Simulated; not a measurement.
All-electron atom: O II in [He] 2p3 3s2 (not the ground configuration). Method: Dirac Kohn-Sham, PBE, spin-unpolarised, spherical densities, finite nucleus; open shells are shared between the two j in proportion to 2j + 1; Fermi nuclear charge, rms radius 2.6991 fm; computed with a radial shooting solver on a logarithmic mesh with Libxc functionals.

Spin-orbit splittings of the eigenvalues, e(l+1/2) - e(l-1/2), with zeta = 2 splitting/(2l+1) and mean radii in bohr:

shell  occ.  splitting (eV)  zeta (eV)  <r> j=l-1/2  <r> j=l+1/2
2p        3         0.05862    0.03908       0.9519       0.9529
3p        0        0.006802   0.004535        3.434        3.436

Timing: the run behind this took 0.07 s of wall time on one thread of Arm Neoverse N1. The host was shared with other jobs.
